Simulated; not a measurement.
CH7B2FSi, SMILES `BB(C)[SiH2]F`, relaxed with RKS PBE-D4/def2-SVP from a rough embedded geometry. The force threshold is 0.03 eV/Å; the program also tests the step.

Total charge 0; spin multiplicity 1.

Start:

```xyz
12

B    -0.208   -0.743    1.611
B    -0.049   -0.174    0.115
C     0.007   -1.189   -1.073
Si    0.148    1.710   -0.231
F     1.417    2.377    0.602
H    -0.304   -1.885    1.900
H    -0.266    0.030    2.560
H    -0.864   -1.819   -1.120
H     0.147   -0.721   -2.039
H     0.886   -1.916   -0.938
H     0.218    1.963   -1.653
H    -1.133    2.367    0.265
```

```json
{"step": "1", "energy (eV)": "-13079.7993", "largest force (eV/Å)": "2.499", "largest move (Å)": "0.000"}
{"step": "2", "energy (eV)": "-13080.2531", "largest force (eV/Å)": "0.889", "largest move (Å)": "0.193"}
{"step": "3", "energy (eV)": "-13080.3363", "largest force (eV/Å)": "0.852", "largest move (Å)": "0.191"}
{"step": "4", "energy (eV)": "-13080.4722", "largest force (eV/Å)": "0.596", "largest move (Å)": "0.200"}
{"step": "5", "energy (eV)": "-13080.6182", "largest force (eV/Å)": "0.644", "largest move (Å)": "0.192"}
{"step": "6", "energy (eV)": "-13080.7634", "largest force (eV/Å)": "0.716", "largest move (Å)": "0.200"}
{"step": "7", "energy (eV)": "-13080.8970", "largest force (eV/Å)": "0.474", "largest move (Å)": "0.200"}
{"step": "8", "energy (eV)": "-13080.9896", "largest force (eV/Å)": "0.292", "largest move (Å)": "0.200"}
{"step": "9", "energy (eV)": "-13081.0498", "largest force (eV/Å)": "0.202", "largest move (Å)": "0.200"}
{"step": "10", "energy (eV)": "-13081.0870", "largest force (eV/Å)": "0.175", "largest move (Å)": "0.200"}
{"step": "11", "energy (eV)": "-13081.0999", "largest force (eV/Å)": "0.303", "largest move (Å)": "0.196"}
{"step": "12", "energy (eV)": "-13081.1128", "largest force (eV/Å)": "0.370", "largest move (Å)": "0.110"}
{"step": "13", "energy (eV)": "-13081.1165", "largest force (eV/Å)": "0.407", "largest move (Å)": "0.055"}
{"step": "14", "energy (eV)": "-13081.1333", "largest force (eV/Å)": "0.199", "largest move (Å)": "0.077"}
{"step": "15", "energy (eV)": "-13081.1373", "largest force (eV/Å)": "0.107", "largest move (Å)": "0.069"}
{"step": "16", "energy (eV)": "-13081.1388", "largest force (eV/Å)": "0.092", "largest move (Å)": "0.038"}
{"step": "17", "energy (eV)": "-13081.1393", "largest force (eV/Å)": "0.063", "largest move (Å)": "0.020"}
{"step": "18", "energy (eV)": "-13081.1396", "largest force (eV/Å)": "0.027", "largest move (Å)": "0.014"}
```

End:

```xyz
12

B     0.049   -0.646    1.677
B    -0.120   -0.413    0.088
C    -0.430   -1.225   -1.217
Si    0.300    1.579   -0.124
F     0.741    2.283    1.306
H     1.127   -0.885    2.200
H    -0.870   -0.404    2.447
H    -1.092   -2.097   -1.051
H    -0.785   -0.644   -2.092
H     0.564   -1.648   -1.505
H     1.433    1.790   -1.098
H    -0.918    2.310   -0.632
```

Run time 22 s (4 threads of an Arm Neoverse V1 on a shared host); peak host memory 0.16 GiB.
